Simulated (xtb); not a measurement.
xtb input:

```bash
xtb mol.xyz --gfn 2 --sp --chrg 0 --uhf 1
```
mol.xyz:
```
8

C     -2.05133766     0.01755950     0.23772122
O     -0.86943340    -0.58400335     0.51207237
Ge     0.66110319     0.09982605    -0.16350474
H     -2.07795316     1.08984367     0.06901913
H     -2.92452193    -0.50626614     0.60095997
H      0.68080158     1.60457460     0.15976463
H      1.76233563    -0.67728206     0.56143030
H      0.66752905    -0.13863368    -1.68192887
```

### Question
Predict the final energy.

### Answer
-10.60217 Eh (GFN2-xTB).
